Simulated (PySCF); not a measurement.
Order these species by their calculated properties.

Each SMILES stands for a single optimised conformer of the isolated species, non-relativistic unless stated; the electronic structure was computed with PySCF and density fitting.

The conformers computed, where there is a choice (atom-mapped SMILES and torsion angles):
- `[CH3:1][CH2:2][CH2:3][CH2:4][O:5][CH:6]([F:7])[F:8]`: C1–C2–C3–C4 180°, C2–C3–C4–O5 60°, C3–C4–O5–C6 72°, C4–O5–C6–F7 -91°
- `[CH3:1][O:2][CH2:3][O:4][CH:5]1[CH2:6][CH2:7]1`: C1–O2–C3–O4 -67°, O2–C3–O4–C5 -68°, C3–O4–C5–C6 -87°
- `[CH3:1][O:2][CH2:3][CH2:4][CH2:5][CH:6]=[O:7]`: C1–O2–C3–C4 178°, O2–C3–C4–C5 -61°, C3–C4–C5–C6 -73°, C4–C5–C6–O7 -3°
- `[CH2:1]=[C:2]1[CH:3]=[C:4]([S:5][SiH3:6])[SiH2:7]1`: C3–C4–S5–Si6 2°
- `[CH3:1][C@@:2]1([Cl:3])[CH2:4][C@H:5]1[CH2:6][Cl:7]`: C4–C5–C6–Cl7 145°
- `[SiH3:1][CH2:2][PH2:3]`: H–P3–C2–Si1 46°, H–P3–C2–Si1 -46°
- `[CH3:1][CH2:2][CH2:3][c:4]1[cH:5][cH:6][o:7][cH:8]1`: C1–C2–C3–C4 -67°, C2–C3–C4–C5 -81°
- `[CH3:1][CH:2]([CH3:3])[CH2:4][O:5][CH:6]=[O:7]`: C1–C2–C4–O5 -62°, C2–C4–O5–C6 -84°, C4–O5–C6–O7 -1°

The conformers of `C=C[C@@H]1[C@H]2CO[C@@H]1C2` aren't listed.

(1) Rank by dipole moment, lowest first (CAM-B3LYP/def2-SVPD at GFN2-xTB geometries).
A. `C=C1C=C(S[SiH3])[SiH2]1`
B. `COCOC1CC1`
C. `CCCCOC(F)F`
D. `O(CCCC=O)C`

(2) Rank by lowest triplet excitation (Tamm–Dancoff), highest first (TDA CAM-B3LYP/def2-SVPD at GFN2-xTB geometries).
A. `CCCCOC(F)F`
B. `C=C[C@@H]1[C@H]2CO[C@@H]1C2`
C. `CCCc1ccoc1`
D. `COCCCC=O`
E. `C[C@@]1(Cl)C[C@H]1CCl`
F. `PC[SiH3]`
G. `COCOC1CC1`
H. `C(C#C)C#C`

(3) Give the two extremes of that set in kJ/mol.

(4) Rank by smallest rotational constant, lowest first (GFN2-xTB).
A. `[SiH3]SC1[SiH2]C(C=1)=C`
B. `CC(C)COC=O`
C. `CCCCOC(F)F`
D. `[SiH3]CP`

(5) Rank by HOMO energy, lowest first (CAM-B3LYP/def2-SVPD at GFN2-xTB geometries).
A. `C=C1C=C(S[SiH3])[SiH2]1`
B. `CCCc1ccoc1`
C. `[SiH3]CP`
D. `C(CCC=O)OC`
E. `O(C)COC1CC1`

(6) Rank by HOMO–LUMO gap, lowest first (CAM-B3LYP/def2-SVPD at GFN2-xTB geometries).
A. `CCCC1=COC=C1`
B. `COCCCC=O`
C. `COCOC1CC1`
D. `C=C1C=C(S[SiH3])[SiH2]1`
E. `FC(OCCCC)F`
F. `[SiH3]CP`
G. `C[C@@]1(Cl)C[C@H]1CCl`

(7) By how much do the two ends of that ranking differ?

(8) Rank by electronic spatial extent ⟨r²⟩ about the centre of nuclear charge, lowest first (CAM-B3LYP/def2-SVPD at GFN2-xTB geometries).
A. `C=C1C=C(S[SiH3])[SiH2]1`
B. `C#CCC#C`
C. `CCCc1ccoc1`
D. `C[C@@]1(Cl)C[C@H]1CCl`

## Answers

(1) B (0.20 D), A (0.88 D), D (1.70 D), C (3.29 D).

(2) A (8.34 eV), G (7.47 eV), E (6.20 eV), H (5.50 eV), F (5.34 eV), B (4.33 eV), C (4.01 eV), D (3.80 eV).

(3) `COCCCC=O`: 367 kJ/mol; `CCCCOC(F)F`: 804 kJ/mol.

(4) A (0.663 GHz), C (0.899 GHz), B (1.418 GHz), D (2.741 GHz).

(5) E (-8.97 eV), D (-8.83 eV), C (-8.35 eV), B (-7.77 eV), A (-7.31 eV).

(6) D (7.51 eV), A (9.07 eV), F (9.24 eV), B (9.37 eV), G (10.30 eV), C (10.41 eV), E (11.50 eV).

(7) By 3.99 eV, between `CCCCOC(F)F` and `C=C1C=C(S[SiH3])[SiH2]1`.

(8) B (457 bohr²), C (1064 bohr²), D (1264 bohr²), A (1681 bohr²).

Wall time of the runs: TDDFT B3LYP/def2-SVPD (17 atoms), 52 s; TDDFT CAM-B3LYP/def2-SVPD (9 runs, 9 to 18 atoms), 10 s to 2.1 min each. They ran on one thread of various Arm Neoverse and Intel Xeon processors (where recorded). This isn't a like-for-like benchmark. Some hosts were shared with other jobs, which can slow a run.
